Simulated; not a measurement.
Start from `F/C=[CH]\[GeH2][F]` and change one atom or group to get `[CH3][SnH2]/[CH]=C\F`.

PBE0-D4/def2-TZVP geometries, multiplicity 1. Each molecule was computed in one conformer, which needn't be the lowest.

Elements past krypton have def2 core potentials. Scalar relativity is left out up to krypton.

```csv
property,`F/C=[CH]\[GeH2][F]`
LUMO energy (PBE0/def2-TZVPP) / eV,-0.56
HOMO energy (B3LYP/def2-TZVPP) / eV,-7.89
size of the dipole moment (PBE/def2-TZVPP) / D,1.96
size of the dipole moment (ωB97M-V/def2-TZVPP) / D,2.03
LUMO energy (B3LYP/def2-TZVPP) / eV,-0.81
HOMO energy (PBE/def2-TZVPP) / eV,-6.86
```

Task: Give the same properties after the change, and the shifts. (An estimate is asked.)

Result: Computed: 
```csv
property,`[CH3][SnH2]/[CH]=C\F`,shift
LUMO energy (PBE0/def2-TZVPP) / eV,-0.25,0.31
HOMO energy (B3LYP/def2-TZVPP) / eV,-7.36,0.53
size of the dipole moment (PBE/def2-TZVPP) / D,0.97,-0.99
size of the dipole moment (ωB97M-V/def2-TZVPP) / D,1.05,-0.98
LUMO energy (B3LYP/def2-TZVPP) / eV,-0.50,0.31
HOMO energy (PBE/def2-TZVPP) / eV,-6.38,0.48
```

With PBE0 the HOMO rises by 0.52 eV and the LUMO rises by 0.31 eV, so the gap narrows by about 0.21 eV. PBE moves the HOMO by 0.48 eV and ωB97M-V by 0.54 eV. Dipoles are sizes alone; their direction can turn.

B3LYP here is the variant with VWN-RPA as its local correlation; programs differ in this.

Positive LUMOs are unbound, so they and the gaps depend on the basis.

Wall times of runs on species here (9 to 12 atoms): PBE0-D4/def2-TZVPP single point (2 runs), 3.3 to 9 s each; wB97M-V/def2-TZVPP single point (2 runs), 11 to 29 s each; PBE0-D4/def2-TZVP relaxation (2 runs), 71 s to 3.6 min each. They ran on 4 threads of AMD EPYC or Arm Neoverse V1. The hosts were shared, so the times are rough. The program was a development build.
